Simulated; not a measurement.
Calculated with an electronic-structure code (gas phase, PBE0-D4/def2-TZVP geometries, no zero-point term in ΔE). CCSD(T)/CBS is the MP2 limit (def2-TZVPP, def2-QZVPP) plus CCSD(T) − MP2 in def2-TZVPP, frozen cores. This one scheme is used for every species. Functionals use def2-TZVPP. For Ge outer-core shells are correlated without core-valence functions, which leaves a few kJ/mol of doubt a bond. Scalar relativity is left out up to krypton. Each species was taken in one conformer, which may not be the lowest.

Consider the substitution at a C–Ge bond: `C=C[CH2][GeH3]` + `N[SiH3]` → `C=CCN[SiH3]` + GeH₄.

| level | ΔE (kcal/mol) |
| --- | --- |
| CAM-B3LYP-D4 | 12.3 |
| LC-ωPBE | 13.4 |

**Question.** What does CCSD(T)/CBS give? (Best estimate.)

**Answer.** Computed: +14.8 kcal/mol. The listed levels differ from it by -2.5, -1.4 kcal/mol.

Largest T1 diagnostic among the species: 0.012.

Leaving LDA and LC-ωPBE aside and taking each functional with its dispersion term where it has one, the values, not all of them listed here, spread over 2.1 kcal/mol, from CAM-B3LYP-D4 to PBE-QIDH. LDA lies −1.9 kcal/mol from PBE without D4. At CCSD(T), def2-SVP lies −6.0 kcal/mol from the extrapolated value and def2-TZVPP −0.7 kcal/mol.

CCSD(T)/CBS has its own doubt, a few kJ/mol and more with outer-core shells, so smaller differences from it don't rank the levels.

Wall-clock times of runs on species here (5 to 14 atoms): PBE0-D4/def2-TZVPP single point (4 runs), 0.6 to 4.2 s each; PBE0-D4/def2-TZVP vibrational analysis (4 runs), 15 s to 4.2 min each. They ran on 2 to 4 threads of Arm Neoverse V2 or Intel Xeon Platinum 8488C (where recorded). Some hosts were shared with other jobs. The program was a development build.
